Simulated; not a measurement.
Q: Lr12+, 91 electrons, occupied as [Xe] 4f14 5d10 5f(5/2: 6, 7/2: 4) 6s1 6p(1/2: 2, 3/2: 0) (not the ground configuration). Calculated with a radial shooting solver on a logarithmic mesh with Libxc functionals: Dirac Kohn-Sham, PBE, spin-unpolarised, spherical densities, finite nucleus; Fermi nuclear charge, rms radius 5.95 fm (estimated from 0.836 A^(1/3) + 0.57 fm).

Spin-orbit splittings of the eigenvalues, e(l+1/2) - e(l-1/2), with zeta = 2 splitting/(2l+1) and mean radii in bohr:

| shell | occ. | splitting (eV) | zeta (eV) | <r> j=l-1/2 | <r> j=l+1/2 |
|---|---|---|---|---|---|
| 2p | 6 | ? | ? | 0.03733 | 0.04918 |
| 3p | 6 | 1620 | 1080 | 0.1149 | 0.1361 |
| 3d | 10 | 303.5 | 121.4 | 0.1165 | 0.1225 |
| 4p | 6 | 445.8 | 297.2 | 0.2619 | 0.3016 |
| 4d | 10 | 77.72 | 31.09 | 0.2945 | 0.3057 |
| 4f | 14 | 21.99 | 6.282 | 0.2869 | 0.2922 |
| 5p | 6 | 119.8 | 79.84 | 0.5478 | 0.6277 |
| 5d | 10 | 18.01 | 7.205 | 0.6745 | 0.6993 |
| 5f | 10 | 3.472 | 0.9920 | 0.8360 | 0.8503 |
| 6p | 2 | 28.96 | 19.30 | 1.137 | 1.285 |

Estimate the 2p splitting.

A: 6830 eV (zeta = 4553 eV).

Run time: the run behind this took 0.19 s (wall time) on one thread (processor not recorded).
